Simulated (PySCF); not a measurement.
Computed with PySCF with PBE-D3(BJ)/def2-TZVP // r2SCAN-D4/def2-TZVP. Isolated molecules, 0 K electronic values unless said otherwise. One relaxed conformer stands for a flexible species; it need not be the lowest. Delta-SCF ions had no search for a lower state. Excitations are Tamm–Dancoff values on a coarser integration grid. The basis has no diffuse functions, so Rydberg states are missing or too high.

Reference species (SMILES): `[SiH2]=[SiH]O[SiH3]` (Si–Si–O–Si torsion 24°) (neutral, multiplicity 1).

The S1–T1 gap (TDA) is 2.01 eV and the HOMO–LUMO gap is 2.42 eV. The brightest of the four lowest singlets (TDA) is 4.29 eV and the vertical ionisation energy (Delta-SCF) is 7.86 eV.

After one change: the S1–T1 gap (TDA) falls by 0.07 eV; the HOMO–LUMO gap goes up by 0.11 eV; the brightest of the four lowest singlets (TDA) decreases by 0.27 eV; the vertical ionisation energy (Delta-SCF) stays essentially unchanged.

**Question.** Name the change that produced these shifts. The new species is one of these.
A. `[SiH3][Si@@H]1O[SiH2]1`
B. `O1[SiH2][SiH2][SiH2]1`
C. `O/[SiH]=[SiH]/[SiH3]` (H–O–Si–Si torsion 22°)

**Answer.** C, `O/[SiH]=[SiH]/[SiH3]` (H–O–Si–Si torsion 22°)
